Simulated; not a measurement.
Input:

Input:
```yaml
crystal:
  periodic: [false, false, false]
  atoms:
    - {symbol: C, position_ang: [2.12590234, 0.21575327, -0.52989121]}
    - {symbol: C, position_ang: [1.27305339, 0.37354648, 0.68666442]}
    - {symbol: C, position_ang: [-0.09644029, 0.15763391, 0.71202400]}
    - {symbol: C, position_ang: [-0.87867662, -0.22878443, -0.35497073]}
    - {symbol: C, position_ang: [-2.35038531, -0.44791663, -0.27651319]}
    - {symbol: H, position_ang: [1.78816592, 0.86181459, -1.34753929]}
    - {symbol: H, position_ang: [3.16633996, 0.46178038, -0.32093115]}
    - {symbol: H, position_ang: [2.09755043, -0.81035916, -0.91344511]}
    - {symbol: H, position_ang: [1.75691951, 0.67331194, 1.60767642]}
    - {symbol: H, position_ang: [-0.59932997, 0.30743240, 1.66435544]}
    - {symbol: H, position_ang: [-0.41016408, -0.38798959, -1.32057464]}
    - {symbol: H, position_ang: [-2.89142970, 0.20930104, -0.96641519]}
    - {symbol: H, position_ang: [-2.61925377, -1.47242836, -0.55705045]}
    - {symbol: H, position_ang: [-2.72951925, -0.26425903, 0.73004419]}
basis:
  gaussian:
    orbitals: def2-TZVPD
hamiltonian:
  xc: {name: PBE0}
magnetization: {spin_polarized: true, initial_magnetization: 1}
output: {forces: true}
```

Question: Predict the final energy.

Answer: -195.71914 Eh (PBE0/def2-TZVPD). The basis has 266 functions.

It need not be the lowest isomer of its formula.
